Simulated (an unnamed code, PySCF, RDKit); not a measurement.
Isomers of C3H8S. Isolated molecules, 0 K electronic values unless said otherwise. One relaxed conformer stands for each flexible species; it need not be the lowest. Strings in code marks are SMILES.

Quantity: electronic energy of isomers of C3H8S relative to `CC(C)S` (C–C–S–H torsion 63°), in kcal/mol. Force-field values (RDKit) are differences of steric energies, which aren't made for comparing isomers with other bonds.

Level 1: B3LYP/6-31G* // r2SCAN-D4/def2-TZVP (PySCF)
Level 2: SVWN5/6-31G* // r2SCAN-D4/def2-TZVP (PySCF)
Level 3: HF/cc-pVTZ // r2SCAN-D4/def2-TZVP (unnamed code)
Level 4: UFF, relaxed from the DFT geometry (RDKit)

```json
[
 {"species": "`CCCS` (C–C–C–S torsion -177°, C–C–S–H torsion -62°)", "level 1": "0.69", "level 2": "1.99", "level 3": "0.16", "level 4": "-0.42"},
 {"species": "`CCSC` (C–C–S–C torsion 67°)", "level 1": "0.61", "level 2": "2.06", "level 3": "2.48", "level 4": "0.23"}
]
```
